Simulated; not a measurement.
Values are calculated unless marked as measured or tabulated.
Ce II, configuration [Kr] 4d10 4f2 5s2 5p5 6s2 (not the ground configuration). Code: a radial shooting solver on a logarithmic mesh with Libxc functionals. Model: scalar-relativistic Kohn-Sham, LDA (Slater exchange, Perdew-Wang correlation), spin-polarised, spherical densities, finite nucleus; open shells are filled with parallel spins first (spin-orbit coupling, left out, can overturn this in heavy ions); Fermi nuclear charge, rms radius 4.8771 fm.

Normalised radial functions P(r) = r R(r), r in bohr:

| r | 5s down | 4f up |
|---|---|---|
| 0.00185 | 0.0570 | 0.0000 |
| 0.002919 | 0.0803 | 0.0000 |
| 0.004605 | 0.1085 | 0.0000 |
| 0.007266 | 0.1360 | 0.0000 |
| 0.01137 | 0.1487 | 0.0000 |
| 0.01794 | 0.1207 | 0.0001 |
| 0.02831 | 0.0212 | 0.0006 |
| 0.04466 | -0.1411 | 0.0031 |
| 0.07047 | -0.2391 | 0.0138 |
| 0.1112 | -0.0590 | 0.0529 |
| 0.1754 | 0.3034 | 0.1668 |
| 0.2768 | 0.1776 | 0.4083 |
| 0.4367 | -0.4483 | 0.7325 |
| 0.689 | -0.1973 | 0.9161 |
| 1.087 | 0.7794 | 0.8067 |
| 1.701 | 0.8424 | 0.5221 |
| 2.684 | 0.2743 | 0.2356 |
| 4.235 | 0.0255 | 0.0676 |
| 6.682 | 0.0004 | 0.0092 |
| 10.54 | 0.0000 | 0.0003 |

5s down: eigenvalue -46.623 eV, 4 radial nodes at r = 0.0303, 0.120, 0.316, 0.755 bohr, <r> = 1.53 bohr, 90 % of the charge inside 2.20 bohr. 4f up: eigenvalue -11.477 eV, 0 radial nodes, <r> = 1.16 bohr, 90 % of the charge inside 2.03 bohr.

Cost: the run behind this took 0.58 s of wall time on one thread (processor not recorded).
